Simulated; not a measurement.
Q: The mean radii <r> (bohr) of the occupied orbitals of an atom or ion are listed with their occupations. Method: scalar-relativistic Kohn-Sham, XLYP, spin-polarised, spherical densities, point nucleus; computed with a radial shooting solver on a logarithmic mesh with Libxc functionals.

orbital  occ.      <r>
1s up       1  0.01408
1s down     1  0.01408
2s up       1  0.05869
2s down     1  0.05869
2p up       3  0.05426
2p down     3  0.05426
3s up       1   0.1437
3s down     1   0.1437
3p up       3   0.1447
3p down     2   0.1447

Name the element and its charge. Open shells, if any, are filled with parallel spins first.

A: Z = 90, thorium, charge +73: Th73+ in [Ne] 3s2 3p5. The 1s radius gives Z: for a bare nucleus <r> = (2 gamma + 1)/(2Z) with gamma = sqrt(1 - (Z/c)^2), 0.01393 bohr for Z = 90, and screening makes it slightly larger (0.01408 here). The occupations add up to 17, and the charge is Z minus that.

Time and hardware: the calculation behind this took 0.13 s on one thread (processor not recorded).
